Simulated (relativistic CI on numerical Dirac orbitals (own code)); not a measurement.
Radial Dirac CI calculation of Bh2+.

Command:

```sh
python run_levels.py task.json out
```

Input:

```
atom Bh  Z=107  charge=2  electrons=105
nucleus A=270  rms_radius_fm=5.9733
hamiltonian dirac-coulomb  breit=on  qed=on  c_scale=1
orbitals kli  potential=per-configuration
slater_scale 1
correlation none
mixing on
grid step=0.03 r_max=107.9
scf mixing=0.4 start=green max_iterations=150 tolerance=2e-08 node_fill=0.05
configurations
  [Rn] 5f14 6d4 7s
  [Rn] 5f14 6d3 7s2
end
```

Output:

```
SCF 1: [Rn] 5f14 6d4 7s
 iter      energy (Ha)   residual   last orbital (Ha)
    1    -41703.041648   3.16e+00     -1.68959
    2    -41762.681239   1.36e+00     -1.07707
    3    -41768.003904   5.09e-01     -0.94680
    4    -41768.799973   2.50e-01     -0.98946
    5    -41768.947117   4.54e-02     -0.99506
    6    -41768.969493   1.12e-02     -1.00497
    7    -41768.970346   3.59e-03     -1.00833
    8    -41768.971425   1.13e-03     -1.00961
    9    -41768.971332   6.03e-04     -1.00957
   10    -41768.971213   3.75e-06     -1.00946
   11    -41768.971214   2.68e-07     -1.00947
   12    -41768.971214   1.19e-07     -1.00947
   13    -41768.971214   4.88e-09     -1.00947
SCF 2: [Rn] 5f14 6d3 7s2
 iter      energy (Ha)   residual   last orbital (Ha)
    1    -41704.213101   3.15e+00     -1.68959
    2    -41762.662198   1.36e+00     -1.09119
    3    -41768.031037   5.04e-01     -0.96190
    4    -41768.615861   3.41e-01     -1.00019
    5    -41768.948732   5.36e-02     -1.03842
    6    -41768.975949   1.14e-02     -1.05070
    7    -41768.977917   2.78e-03     -1.05583
    8    -41768.978673   4.03e-04     -1.05732
    9    -41768.978704   4.56e-04     -1.05735
   10    -41768.978609   4.40e-06     -1.05728
   11    -41768.978607   4.64e-06     -1.05729
   12    -41768.978608   1.31e-07     -1.05729
   13    -41768.978608   4.32e-09     -1.05729
orbital energies (Ha): 5f5/2 -2.2599  5f7/2 -2.1122  6s -4.4127  6p1/2 -3.2651  6p3/2 -2.2421  6d3/2 -1.0070  6d5/2 -0.9345  7s -1.0095
configuration averages (Ha): Dirac-Coulomb, Breit, QED
  6d4 7s                      -41768.971214   66.447903   47.847598
  6d3 7s2                     -41768.978608   66.449078   47.849646
levels: no., configuration, term, J, E (cm-1), weight
   1 6d4 7s                 6D   1/2              0.0  0.69
   2 6d4 7s                 6D   3/2           4075.8  0.84
   3 6d4 7s                 6D   5/2           7901.5  0.91
   4 6d4 7s                 6D   7/2          11021.9  0.86
   5 6d3 7s2                4F   3/2          12395.3  0.57
   6 6d4 7s                 6D   9/2          13515.9  0.74
   7 6d4 7s                 4P   1/2          16835.3  0.33
   8 6d3 7s2                4F   5/2          19167.2  0.62
   9 6d4 7s                 4P   3/2          20135.2  0.34
  10 6d3 7s2                4F   7/2          23300.7  0.26
  11 6d4 7s                 4H   7/2          24997.2  0.40
  12 6d4 7s                 4H   9/2          25668.6  0.35
  13 6d4 7s                 4P   5/2          27213.0  0.46
  14 6d3 7s2                2G   9/2          28152.1  0.28
lowest total energy -41654.890296 Ha
end: converged
```

Against the reference input this run has: grid step 0.03. The reference run ends at -41654.891022 Ha with Breit and QED terms.

With so few configurations and no correlation, terms lie too far apart (by 10 to 50 % or more near neutrality), their order can be wrong, and levels of other configurations are missing. Terms and fine structure of an open d or f shell near neutrality can be off by tens of per cent either way.
